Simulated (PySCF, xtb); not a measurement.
Al(Cl)(Me)(SiH3) (CH₆AlClSi), SMILES [Cl][Al]([SiH3])[CH3].

xtb with GFN2-xTB at its own geometry gives an orbital gap of 3.61 eV and a dipole moment of 1.44 D.

Geometry optimised at PBE0-D3(BJ)/def2-SVP. The structure was generated by enumeration; whether it is a known compound was not checked.

**Question.** What does PBE/def2-TZVP (PySCF) give? (Estimate from the structure and the level; the computed values follow.)

**Answer.** gap 4.07 eV (levels -6.45 and -2.37 eV), dipole 1.75 D.
